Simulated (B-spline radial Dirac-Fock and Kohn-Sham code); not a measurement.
## Core-level shifts of francium with charge state

These are calculated numbers from an atomic code on a B-spline grid; the model is Dirac-Fock (average of configuration) total-energy differences with a finite nucleus, the Breit interaction including its frequency dependence, and self-energy and vacuum-polarisation corrections. Each ion is free and in its tabulated ground configuration. Correlation and solid-state effects are left out.

Reference: Fr⁷⁹⁺, [He] 2s2 2p4, with K (1s) 110160.3 eV. Shifts from it, in eV (a dash: the subshell is empty, belongs to an open shell averaged over j, or its hole state is left out as unreliable):

```csv
ion,configuration,K (1s)
Fr⁸⁰⁺,[He] 2s2 2p3,?
Fr⁸¹⁺,[He] 2s2 2p2,+1231.0
Fr⁸²⁺,[He] 2s2 2p1,+1855.2
Fr⁸³⁺,[He] 2s2,+2485.1
Fr⁸⁵⁺,1s2,+3654.7
Fr⁸⁶⁺,1s1,+5696.3
```

Question: Give the missing shifts for Fr⁸⁰⁺.

Answer: K (1s) +612.6 (eV).
